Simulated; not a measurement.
Species: F6+. Configuration: 1s1 2s1 3s1 (not the ground configuration).

All-electron calculation, scalar-relativistic Kohn-Sham, HCTH/407, spin-polarised, spherical densities, finite nucleus; open shells are filled with parallel spins first; Fermi nuclear charge, rms radius 2.8976 fm. Program: a radial shooting solver on a logarithmic mesh with Libxc functionals.

Energy parts (eV):
total: -1417.609
kinetic: 1418.695
electron-nucleus: -2916.539
Hartree: 187.985
exchange-correlation: -107.751

Orbitals (lengths in bohr, moments of r in powers of bohr; r(max) is where P^2 peaks; r(90%) holds 90 % of the orbital's charge):
orbital  occ.  eigenvalue (eV)  r(max)     <r^4>  r(90%)     <r>
1s up       1        -978.9789  0.1110  0.003580   0.298  0.1674
2s up       1        -201.7277  0.6124    0.5829    1.08  0.7111
3s up       1         -79.7190   1.631     15.58    2.45   1.710

The highest occupied level is 3s up at -79.719 eV. The density falls to 0.001 e/bohr^3 at r = 2.83 bohr. The electron density at the nucleus is 269.9 e/bohr^3 (large components only). Spin moment in Bohr magnetons: 3. The spin density at the nucleus is 269.9 e/bohr^3 (1s 238.8, 2s 25.1, 3s 6.0). Summed over all electrons, <r^2> = 3.928 bohr^2, which gives a Langevin (diamagnetic) susceptibility term of -3.11 x 10^-6 cm^3/mol.

Cost: the calculation behind this needed 0.26 s on one thread (processor not recorded).
